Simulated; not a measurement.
Reactions of C₂H₇B₂F (`CBB(C)F`).

Calculated with an electronic-structure code (gas phase, PBE0-D4/def2-TZVP geometries, no zero-point term in ΔE). CCSD(T)/CBS is the MP2 limit (def2-TZVPP, def2-QZVPP) plus CCSD(T) − MP2 in def2-TZVPP, frozen cores. This one scheme is used for every species. Elements past krypton have def2 core potentials. For Ge, Sn outer-core shells are correlated without core-valence functions, which leaves a few kJ/mol of doubt a bond. Scalar relativity is left out up to krypton. Each species was taken in one conformer, which may not be the lowest.

```json
{"reaction": "`CBB(C)F` + `CC[SiH](O)[SiH3]` → `CBB(C)[SiH3]` + `CC[SiH](O)F`", "CCSD(T)/CBS(def2) (kJ/mol)": "-24"}
{"reaction": "`CBB(C)F` + `BS` → `BB(C)F` + `CBS`", "CCSD(T)/CBS(def2) (kJ/mol)": "0"}
{"reaction": "`CBB(C)F` + `Cl[SiH2][GeH3]` → `CB[SiH2]Cl` + `C[B](F)[GeH3]`", "CCSD(T)/CBS(def2) (kJ/mol)": "19"}
{"reaction": "`CBB(C)F` + `C=C[SiH2][GeH3]` → `CBBC` + `C=C[SiH](F)[GeH3]`", "CCSD(T)/CBS(def2) (kJ/mol)": "?"}
{"reaction": "`CBB(C)F` + `[NH2][SnH2][OH]` → `C[NH][SnH2][OH]` + `BB(C)F`", "CCSD(T)/CBS(def2) (kJ/mol)": "85"}
{"reaction": "`CBB(C)F` + `N[SiH](N)O` → `CB[SiH](N)N` + `CB(O)F`", "CCSD(T)/CBS(def2) (kJ/mol)": "?"}
{"reaction": "`CBB(C)F` + `C=C(N)O` → `C=C(O)NC` + `BB(C)F`", "CCSD(T)/CBS(def2) (kJ/mol)": "71"}
{"reaction": "`CBB(C)F` + `C[SiH](O)F` → `BB(C)F` + `CC[SiH](O)F`", "CCSD(T)/CBS(def2) (kJ/mol)": "60"}
{"reaction": "`CBB(C)F` + `C=CN[SiH2]Cl` → `C=CBB(C)F` + `CN[SiH2]Cl`", "CCSD(T)/CBS(def2) (kJ/mol)": "?"}
```

Problem. Fill in the missing values. (An estimate is asked.)

Solution. Computed: `CBB(C)F` + `C=C[SiH2][GeH3]` → `CBBC` + `C=C[SiH](F)[GeH3]`: +7.3 kJ/mol; `CBB(C)F` + `N[SiH](N)O` → `CB[SiH](N)N` + `CB(O)F`: -23.3 kJ/mol; `CBB(C)F` + `C=CN[SiH2]Cl` → `C=CBB(C)F` + `CN[SiH2]Cl`: +17.9 kJ/mol.

Largest T1 diagnostic: 0.015, for `BS`.

Wall times of runs on species here (5 to 15 atoms): PBE0-D4/def2-TZVPP single point (24 runs), 0.55 to 8.5 s each on 2 to 4 threads, plus one NVIDIA H100 GPU for 2 of the runs; PBE0-D4/def2-TZVP vibrational analysis (18 runs), 8 s to 9.6 min each on 2 to 4 threads, plus one NVIDIA H100 GPU for one of the runs. They ran on various AMD EPYC and Arm Neoverse processors (where recorded). Some hosts and some GPUs were shared with other jobs. The program was a development build.
